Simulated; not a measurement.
Q: Coulomb parameter of the 4d shell of the zirconium ion Zr2+ in the model configuration [Kr] 4d1 5s1, as a second difference U = [E(n + 0.5) + E(n - 0.5) - 2 E(n)] / (0.5)^2 with all orbitals relaxed. "Bare": the charge of the atom changes with n. "Screened": the 5s shell takes up the change at fixed total charge, which measures U(4d,4d) + U(5s,5s) - 2 U(4d,5s). Method: scalar-relativistic Kohn-Sham, PBEsol, spin-unpolarised, spherical densities, point nucleus; computed with a radial shooting solver on a logarithmic mesh with Libxc functionals. Estimate both.

A: U(bare) = 10.622 eV, U(screened by 5s) = 1.053 eV, against the Slater integral F0(4d,4d) = 12.848 eV with frozen orbitals.

Cost: 5 timed runs behind this took 0.11 s of wall time each, on one thread of Arm Neoverse V2. The hosts were shared with other jobs.
